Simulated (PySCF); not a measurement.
[Er(OCH3)2]+ at several levels of theory

Computed with PySCF 2.14.0 (density fitting, no spin-orbit coupling) at the geometry relaxed with PBE0:

```xyz
11
[Er(OCH3)2]+ (singlet in the valence; each metal's 4f electrons, 11 of them, lie in its core potential, out of spins and levels)
Er    0.0000    0.0000   -0.4320
O     1.6077   -0.0078    0.6434
C     2.5917   -0.0092    1.6455
H     3.5741    0.2301    1.2100
H     2.3562    0.7381    2.4193
H     2.6507   -1.0002    2.1219
O    -1.6077    0.0078    0.6434
C    -2.5917    0.0092    1.6455
H    -3.5741   -0.2301    1.2100
H    -2.3562   -0.7381    2.4193
H    -2.6507    1.0002    2.1219
```

| level | basis | state | HOMO (eV) | gap (eV) | charge on Er1 (e) | population of f-type functions on Er1 (polarisation alone where 4f lies in the core) | dipole about the centre of mass (D) | largest force component (eV/Å) |
| --- | --- | --- | --- | --- | --- | --- | --- | --- |
| PBE0 | Er lcecp-1-SVP with ECP57, O def2-SVP, C def2-SVP, H def2-SVP | singlet | -12.12 | 5.21 | 1.40 | 0.07 | 2.96 | 0.01 |
| CAM-B3LYP | the same | singlet | -13.50 | 7.24 | 1.38 | 0.07 | 3.13 | 0.17 |
| M06-L | the same | singlet | -10.80 | 4.16 | 1.47 | 0.06 | 3.08 | 0.58 |

In the lcecp rows the 4f levels are missing from HOMO and gap, and the state counts the valence alone.

Charges are Mulliken's, which hang on the basis. The relaxation used the grid (50, 194), these runs (75, 302) or, all-electron (x2c bases, spin-free X2C Hamiltonian), (99, 590).

Question: What does PBE0 with Er lcecp-1-TZVP with ECP57, O def2-TZVP, C def2-TZVP, H def2-TZVP give here?

Answer: state singlet, HOMO (eV) -12.13, gap (eV) 5.22, charge on Er1 (e) 1.69, population of f-type functions on Er1 (polarisation alone where 4f lies in the core) 0.07, dipole about the centre of mass (D) 3.16, largest force component (eV/Å) 0.34. Time: 21 s on 2 threads of Arm Neoverse V1, on a shared host, from free ions and atoms.

In the first row's basis the gap widens with exact exchange: 4.2 eV for M06-L (none); 5.2 eV for PBE0 (a fixed share); 7.2 eV for CAM-B3LYP (rising or full at long range).

A frequency check found unstable modes (2, the lowest at -38 cm⁻¹), so the relaxed geometry is a saddle point, or these are noise. An lcecp potential fixes the number of 4f electrons, so in runs with it no electron can move into or out of that shell.
